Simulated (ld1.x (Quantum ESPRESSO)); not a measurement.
Configuration tests for berkelium (TM)

berkelium (Bk), norm-conserving Troullier–Martins (Kleinman–Bylander form), made with ld1.x (Quantum ESPRESSO) 7.5 (PBE, scalar-relativistic). Core [Xe] 4f14 5d10 5f8, reference 6s2 6p6 6d1 7s2 7p0. Waves: 6p (bound): rc 2.60 bohr; 6d (bound): rc 2.35 bohr; 6f channel at -0.1 Ry: rc 2.80 bohr; 6s (bound): rc 1.45 bohr. Local part: the s channel. Core correction: a·sin(br)/r model core inside 1.15 bohr.

Occupied shells without a wave of their own: 7s. They enter only through the test configuration that unscreens the potential, and ld1.x also counts them in the model core charge.

Energies are relative to the spin-unpolarised reference configuration 6s2 6p6 6d1 7s2 7p0; without spin polarisation the order of configurations can differ from experiment.

ld1.x takes every shell without a wave as core, so the model core holds the 7s electrons as well and exchange and correlation see them twice. This cancels in the reference configuration, but the file is broken for other ones, and its errors say nothing about a proper core correction.

```csv
valence configuration,charge,ΔE all-electron (eV),error AE − PS (meV)
6s2 6p6 6d1 7s1 7p0,+1,7.253,-226
6s2 6p6 6d1 7s0 7p0,+2,20.273,-773
6s2 6p6 6d0 7s0 7p0,+3,39.089,-1383
6s2 6p6 6d0 7s2 7p0,+1,5.114,-90
6s2 6p6 6d2 7s0 7p0,+1,9.600,-387
6s2 6p6 6d1.5 7s1.5 7p0,0,1.362,-46
6s2 6p6 6d1 7s0 7p2,0,7.540,-213
```

Levels in the configuration 6s2 6p6 6d2 7s0 7p0:

```tsv
level	all-electron (eV)	pseudo (eV)
6s	-63.341	-63.637
6p	-31.893	-32.160
6d	-7.040	-7.327
```

Note: ghost state, extra bound levels that the all-electron valence spectrum of the same l lacks: f at -12.7 eV. A true bound ghost makes a file unfit for plane-wave use.

Time and hardware: the calculation behind this took 3.3 s of wall time on one thread (processor not recorded).
